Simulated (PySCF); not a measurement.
Geometry:
```csv
atom,x (Å),y (Å),z (Å)
C1,-1.122,2.326,-3.404
C2,-0.275,1.691,-2.596
C3,-0.689,0.907,-1.464
C4,0.165,0.265,-0.647
C5,-0.255,-0.514,0.480
C6,0.602,-1.148,1.285
O7,0.149,-1.886,2.357
C8,1.038,-2.499,3.129
O9,2.227,-2.490,3.005
H10,-2.188,2.284,-3.248
H11,-0.783,2.906,-4.245
H12,0.791,1.748,-2.774
H13,-1.754,0.846,-1.281
H14,1.230,0.325,-0.827
H15,-1.315,-0.585,0.678
H16,1.676,-1.130,1.159
H17,0.495,-3.034,3.926
```

Geometry: GFN2-xTB; GIAO shifts from PySCF 2.14.0 with density-fitted response routines, gas phase, non-relativistic, averaged over equivalent atoms.

At HSE06/pcSseg-1 (193 basis functions, 52 s wall time on 1 thread of an Intel Xeon Platinum 8488C, shared host):
```json
{"atoms": "C8", "δ (ppm)": "161.6"}
{"atoms": "C6", "δ (ppm)": "145.9"}
{"atoms": "C2", "δ (ppm)": "145.6"}
{"atoms": "C3", "δ (ppm)": "143.8"}
{"atoms": "C4", "δ (ppm)": "135.9"}
{"atoms": "C1", "δ (ppm)": "125.8"}
{"atoms": "C5", "δ (ppm)": "124.6"}
{"atoms": "O9", "δ (ppm)": "445.3"}
{"atoms": "O7", "δ (ppm)": "261.5"}
{"atoms": "H16", "δ (ppm)": "8.12"}
{"atoms": "H17", "δ (ppm)": "8.05"}
{"atoms": "H12", "δ (ppm)": "6.67"}
{"atoms": "H13", "δ (ppm)": "6.53"}
{"atoms": "H15", "δ (ppm)": "6.41"}
{"atoms": "H14", "δ (ppm)": "6.37"}
{"atoms": "H10", "δ (ppm)": "5.58"}
{"atoms": "H11", "δ (ppm)": "5.48"}
```

Referencing at the same level of theory: 13C (σref 186.23) and 1H (σref 31.72) vs TMS; 17O (σref 335.74) vs H2O.

**Question.** Estimate the result of repeating the calculation with PBE0/pcSseg-1.

**Answer.** 
```tsv
atoms	δ at PBE0/pcSseg-1	change
C8	161.3	-0.3
C6	145.6	-0.3
C2	145.3	-0.3
C3	143.4	-0.4
C4	135.7	-0.2
C1	125.7	-0.1
C5	124.3	-0.3
O9	444.5	-0.8
O7	259.7	-1.8
H16	8.13	+0.01
H17	8.05	+0.00
H12	6.69	+0.02
H13	6.54	+0.01
H15	6.42	+0.01
H14	6.39	+0.02
H10	5.59	+0.01
H11	5.50	+0.02
```

Referencing at the same level of theory: TMS for 13C (σ = 186.93 ppm), 1H (σ = 31.72 ppm); 17O (σ = 336.08 ppm) against H2O.

The largest change is at O7 (ester alkoxy oxygen). Cost: 193 basis functions, 37 s wall time on 1 thread of an Intel Xeon Platinum 8488C, shared host. The order of the carbon signals is the same at both levels.

Unscaled 17O shifts of doubly bonded oxygen tend to come out too high, by tens of ppm or more. Experimental scales use liquid or dissolved standards, which lie at an offset from isolated H2O (liquid H2O: subtract about 36 ppm).
